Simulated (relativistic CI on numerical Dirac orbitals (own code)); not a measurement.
# One change at a time: Fm⁹⁶⁺

Base calculation: Dirac-Coulomb-Breit CI, orbitals from a KLI potential per configuration, model QED (radiative potential, 1s self-energy scaled to tabulated hydrogen-like ionisation energies), unscaled Slater integrals.

Configurations in the expansion (outside the closed core 1s2): 2s², 2s2p, 2p², 2p3s, 2p3p, 2s3s, 2s3p, 2s3d, 2s4s, 2s4p, 2s4d, 2s4f, 3s², 3s3p, 3p². Levels of other configurations are missing.

The lowest level and the first level of each name with at least 55 % of one term (blank where a level has no safe partner in the second run):

```tsv
Level	Base (eV)	Shift (eV)
2s² ¹S0	0.0	0.0
2s2p ³P°0	302.6	-0.3
2s2p ³P°1	343.9	-0.3
2p² ³P0	825.0	-0.5
2s2p ³P°2	6571.4	-0.3
2s2p ¹P°1	6711.2	-0.3
2p² ³P1	7019.1	-0.5
2p² ¹D2	7033.1	-0.5
2p² ³P2	13320.1	-0.5
2p² ¹S0	13424.6	-0.5
2s3s ³S1	23035.8	+1.0
2s3s ¹S0	23098.0	+1.0
2s3p ³P°1	23165.5	+1.1
2s3p ³P°0	23170.5	+1.1
2p3s ³P°0	23396.2	+0.7
2p3s ³P°1	23399.4	+0.7
2p3p ³D1	23467.5	+0.8
2p3p ³P0	23568.7	+0.8
2s3p ³P°2	25031.3	+1.1
2s3p ¹P°1	25042.6	+1.1
2s3d ³D1	25075.7	+1.2
2s3d ³D2	25079.5	+1.2
```

At this charge energies of transitions that change n are usually good to better than 1 %, and those within a shell (Δn = 0) to a few per cent.

Task: One thing was changed in a second run, which moved the levels as shown. Which?
A. P86 correlation estimate
B. configuration mixing switched off
C. QED terms removed
D. Breit term removed

Result: A. P86 correlation estimate. A correlation estimate moves all levels of a configuration together before mixing; mixed levels move by a weighted share.

LS names give the leading component of a level, which can be under half, so a name can repeat, a term be missing and a line seem to break the LS rules.

Two timed runs behind this needed 0.99 s of wall time each, on one thread (processor not recorded).
